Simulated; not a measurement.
Reaction (formal exchange of groups at a Ga–O bond): `O[Si](O)(O)[O][GaH2]` + `[SnH4]` → `[GaH2][SnH3]` + orthosilicic acid

Calculated with an electronic-structure code (gas phase, PBE0-D4/def2-TZVP geometries, no zero-point term in ΔE). CCSD(T)/CBS adds triple-zeta CCSD(T) − MP2 to the extrapolated MP2 energy (def2 sets, frozen cores). This one scheme is used for every species. Functionals use def2-TZVPP. Elements past krypton have def2 core potentials. For Ga, Sn outer-core shells are correlated without core-valence functions, which leaves a few kJ/mol of doubt a bond. Scalar relativity is left out up to krypton. One conformer a species, not always the lowest. Close contacts that the SMILES don't draw, and that count in the energies: Ga···O 2.20 Å in `O[Si](O)(O)[O][GaH2]`.

CCSD(T)/CBS gives +40.1 kJ/mol.

(1) Another level gave +53.1 kJ/mol. Which?
A. PBE0/def2-TZVPP
B. r2SCANh-D4/def2-TZVPP
C. SCS-MP2/def2-TZVPP
D. BLYP-D4/def2-TZVPP

Largest T1 diagnostic among the species: 0.014.

Results:

(1) C. SCS-MP2/def2-TZVPP 53.1, PBE0 30.2, BLYP-D4 35.6, r2SCANh-D4 44.9 kJ/mol.

From BLYP to BHLYP (50 % exact exchange), in def2-TZVPP and without D4, ΔE moves by +9.6 kJ/mol. In def2-TZVPP, CCSD(T) changes the Hartree–Fock value by +12.0 kJ/mol (the triples alone add +3.4 kJ/mol) and MP2 changes it by +11.9 kJ/mol. Leaving LDA and LC-ωPBE aside and taking each functional with its dispersion term where it has one, the values, not all of them listed here, spread over 24.4 kJ/mol, from PBE-D4 to B97M-V. LDA lies +15.7 kJ/mol from PBE without D4.

CCSD(T)/CBS has its own doubt, a few kJ/mol and more with outer-core shells, so smaller differences from it don't rank the levels.

Wall-clock times of runs on species here (5 to 11 atoms): BLYP-D4/def2-TZVPP single point (4 runs), 0.5 to 8 s each on 2 threads, plus one NVIDIA H100 GPU for one of the runs; PBE0-D4/def2-TZVP vibrational analysis (4 runs), 22 s to 4.1 min each on 2 threads, plus one NVIDIA H100 GPU for one of the runs. They ran on AMD EPYC 7R13 or Arm Neoverse V2 (where recorded). Some hosts and some GPUs were shared, and the program was a development build.
